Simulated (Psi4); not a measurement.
MP2, SCS-MP2 and SOS-MP2 from spin components

System: C$_{3}$H$_{3}$ (SMILES C#C[CH2-]), charge -1, singlet, geometry from GFN2-xTB (a gas-phase anion, which may not be bound at this level). Level: MP2/6-31G in Psi4. Sums are taken with unrounded values, so a last digit can differ.

Input for Psi4:
```
memory 2 GB

molecule {
-1 1
  C    -0.00058846   -0.06735310    0.13145175
  C     0.01272709    0.42165409    1.28692893
  C    -0.00916618   -0.23508926   -1.20054090
  H     0.00817204   -0.08669387    2.25254432
  H     0.90933867   -0.33006222   -1.78374476
  H    -0.93534543   -0.29851433   -1.77583821
}

set basis 6-31g
set freeze_core true

energy('mp2')
print_variables()
```

It gave an SCF energy of -115.156891 Eh, a same-spin correlation energy of -0.064985 Eh and an opposite-spin one of -0.203435 Eh.

### Question
Work out the MP2, SCS-MP2 (6/5 and 1/3) and SOS-MP2 (1.3 and 0) correlation and total energies.

### Answer
MP2: -0.203435 + (-0.064985) = -0.268420 Eh, total -115.425311 Eh, as the program printed. SCS-MP2: 1.2 × (-0.203435) + (-0.064985)/3 = -0.265783 Eh, total -115.422675 Eh. SOS-MP2: 1.3 × (-0.203435) = -0.264465 Eh, total -115.421357 Eh. Opposite spins carry 76 % of the MP2 correlation; same-spin pairs are already kept apart by exchange.
